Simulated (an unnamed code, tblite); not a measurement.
Forces on SiF2Me2 (C2H6F2Si) at its PBE0-D4/def2-SVP geometry. The state is a singlet with charge 0.

The xTB rows come from tblite.

GFN1-xTB (tblite), largest force 2.04 eV/Å:

```xyz
11
positions Å, forces eV/Å
Si   -0.035    0.462   -0.454   -0.108    1.451   -1.426
F    -0.559    0.301   -1.981    0.260    0.099    0.746
F     0.386    2.022   -0.302   -0.211   -0.762   -0.095
C     1.473   -0.584   -0.229    0.615   -0.388    0.054
H     1.233   -1.652   -0.348    0.290    0.164    0.061
H     1.905   -0.440    0.773    0.093   -0.191   -0.264
H     2.241   -0.321   -0.973    0.024   -0.216    0.220
C    -1.438    0.108    0.697   -0.578   -0.106    0.432
H    -1.126    0.227    1.746   -0.297   -0.080   -0.143
H    -1.805   -0.921    0.563   -0.097    0.253    0.203
H    -2.275    0.797    0.508    0.008   -0.225    0.212
```

GFN2-xTB (tblite), largest force 1.06 eV/Å:

```
Si -0.054 0.726 -0.713
F 0.158 0.220 0.333
F -0.149 -0.341 -0.215
C 0.873 -0.591 0.116
H 0.222 0.437 0.065
H -0.097 -0.137 -0.464
H -0.224 -0.190 0.341
C -0.815 -0.190 0.652
H -0.249 -0.074 -0.420
H 0.073 0.468 0.140
H 0.263 -0.327 0.166
```

PBE-D4/def2-TZVP (unnamed code), largest force 0.38 eV/Å:

```
Si -0.020 0.269 -0.265
F 0.065 0.005 0.205
F -0.050 -0.209 -0.004
C 0.143 -0.077 -0.002
H 0.006 0.037 0.001
H -0.017 -0.004 -0.033
H -0.022 -0.014 0.031
C -0.136 -0.010 0.088
H -0.009 -0.001 -0.036
H 0.015 0.034 0.003
H 0.025 -0.030 0.012
```

Wall-clock with 11 atoms in the input: PBE-D4/def2-TZVP single point in the unnamed code, 4 s on 4 threads, on Intel Xeon at 2.5 GHz. Time covers all that its run computed. The hosts were shared, and the unnamed code was a development build.
